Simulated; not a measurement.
The numbers below are computed, except where a source is named.
Task: Ionisation of the seaborgium ion Sg+, [Rn] 5f14 6d3 7s2, to [Rn] 5f14 6d3 7s1 as the strength of local exchange is varied. Level of theory: scalar-relativistic Kohn-Sham, Slater X-alpha exchange (alpha = 2/3 is LDA exchange), no correlation, spin-polarised, spherical densities, point nucleus; open shells are filled with parallel spins first (spin-orbit coupling, left out, can overturn this in heavy ions) (a radial shooting solver on a logarithmic mesh with Libxc functionals).

alpha  E(Sg+) (hartree)  exchange (hartree)  IE (eV)  -e of the level emptied (eV)  <r> of it (bohr)
0.562       -40410.3121           -491.3470   14.829                   11.591 (7s)             2.907
0.667       -40503.2760           -584.5505   15.483                   12.290 (7s)             2.862
0.822       -40640.9176           -722.9415   16.495                   13.383 (7s)             2.796
0.892       -40703.2381           -785.7547   16.970                   13.898 (7s)             2.767
0.913       -40721.9536           -804.6368   17.115                   14.056 (7s)             2.758
0.935       -40741.5699           -824.4368   17.267                   14.222 (7s)             2.749
x           -40485.5513           -566.7635   15.356                   12.155 (7s)             2.870

Which alpha was used in the last row?

Result: alpha = 0.647. NIST Atomic Spectra Database: 17.1 +/- 0.5 eV (semi-empirical). The Delta-SCF value meets it near alpha = 0.91. Open shells are spherical and high-spin; term and fine-structure splittings are not resolved. Spin-orbit splitting is averaged out at the scalar-relativistic level.

Time and hardware: 14 timed runs behind this took 0.41 to 0.55 s of wall time each (median 0.46 s), on one thread (processor not recorded).
